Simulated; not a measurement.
Coulomb parameter of the 5d shell of the platinum ion Pt3+ in the model configuration [Xe] 4f14 5d5 6p2, as a second difference U = [E(n + 0.5) + E(n - 0.5) - 2 E(n)] / (0.5)^2 with all orbitals relaxed. "Bare": the charge of the atom changes with n. "Screened": the 6p shell takes up the change at fixed total charge, which measures U(5d,5d) + U(6p,6p) - 2 U(5d,6p). All-electron calculation, Dirac Kohn-Sham, PBE, spin-unpolarised, spherical densities, finite nucleus; open shells are shared between the two j in proportion to 2j + 1; Fermi nuclear charge, rms radius 5.427 fm. Program: a radial shooting solver on a logarithmic mesh with Libxc functionals. Estimate both.

Answer. U(bare) = 13.749 eV, U(screened by 6p) = 2.356 eV.

Run times: 5 timed runs behind this took 0.13 s of wall time each, on one thread (processor not recorded).
